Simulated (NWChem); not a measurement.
AlH$_{4}$OCl; SMILES of its parts O.[Cl][AlH2]

```xyz
7

Al     0.8332    -0.5001    -0.0645
H      1.6133    -0.5959    -1.4392
H      1.4448    -0.9986     1.3189
Cl    -0.5733     1.1429     0.0834
O     -0.6880    -1.8070    -0.2222
H     -1.4761    -1.2361    -0.1979
H     -0.7694    -2.4343     0.5096
```
Atoms are numbered in this order, from 1.

Computed with NWChem. All runs use the structure optimised with PBE0/def2-SVP. Level: PBE0/def2-SVPD; rows give the wavelength of the field.

```csv
field,isotropic polarisability (bohr³),anisotropy (bohr³)
static,?,8.0
1065 nm,51.6,8.2
589 nm,52.9,8.4
```

Problem. Fill in the missing entries.

Solution. 
- static, isotropic polarisability (bohr³): 51.0
